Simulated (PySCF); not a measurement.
## Polarisability and C₆ of Po⁺ (polonium, charge +1)

[Xe] 4f14 5d10 6s2 6p3, high-spin 4S determinant. Calculation: PySCF 2.14, in aug-cc-pV5Z-PP with ECP60MDF; scalar relativity through the core potential. Coupled (time-dependent) response in atomic units; α is the mean over directions.

| method | mean α (bohr³) | C₆ (like pair) | S(−4) |
| --- | --- | --- | --- |
| PBE0 | 25.44 | 245.4 | 134.0 |

S(−4) is the Cauchy moment in α(ω) = α(0) + S(−4) ω² + …

α(iu) at PBE0:

| u (hartree) | α(iu) (bohr³) |
| --- | --- |
| 0 | 25.44 |
| 0.0500 | 25.11 |
| 0.100 | 24.18 |
| 0.200 | 21.20 |
| 0.300 | 17.80 |
| 0.500 | 12.29 |
| 0.750 | 8.182 |
| 1.00 | 5.899 |
| 1.50 | 3.621 |
| 2.00 | 2.523 |
| 3.00 | 1.462 |
| 5.00 | 0.6720 |

A single London oscillator, α(iu) = α/(1 + u²/ω²), gives C₆ = (3/4) ω α². Matching the computed C₆ needs ω = 4 × 245.4 / (3 × 25.44²) = 0.506 hartree.

For an ion, C₆ is the dispersion term alone; charge-induced terms of lower order in 1/R come first.

Energies and moments cover only the electrons outside the core potential. Spin-orbit coupling, which splits the p, d and f shells strongly at this Z, is absent. Spin-orbit coupling is strong in this species (close to jj coupling), so the high-spin LS determinant is a model state, not a physical level.

The PySCF run behind this took 36 s of wall time on 2 threads of Arm Neoverse V1. The host was shared with other jobs. Work shared with other runs, such as the integrals, isn't counted.
